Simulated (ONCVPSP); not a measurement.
**Pseudopotential generation for platinum: ONCV, PW91, fully relativistic.**

ONCVPSP 4.0.1 input, shortened (lines: element, Z, core and valence counts, functional; n l f; lmax; l rc ep ncon nbas qcut; lloc lpopt rc5 dvloc0; l nproj debl; icmod fcfact rcfact), PW91, fully relativistic:

```
  Pt 78.00   12    2  -109134      upf
    1    0    2.00
    2    0    2.00
    2    1    6.00
    3    0    2.00
    3    1    6.00
    3    2   10.00
    4    0    2.00
    4    1    6.00
    4    2   10.00
    4    3   14.00
    5    0    2.00
    5    1    6.00
    5    2    9.00
    6    0    1.00
    2
    0    2.00    0.00    4    8    3.80
    1    1.65    0.16    3    6    4.40
    2    1.65    0.00    3    7    6.20
    4    5    1.20    0.00
    0    2    0.40
    1    2    1.00
    2    1    3.40
    3    1.75    1.40
```

Open shells are filled in proportion to 2j + 1.

(1) Is a potential produced?

Answers

(1) No. ONCVPSP 4.0.1 stopped with "ERROR pspot: first pseudo wave function has node, program will stop": the optimised pseudo-wave of the first projector has a node, so the radial equation cannot be inverted for a potential. It happened in the s channel.

Timing: the ONCVPSP run behind this lasted 0.41 s of wall time on one thread (processor not recorded).
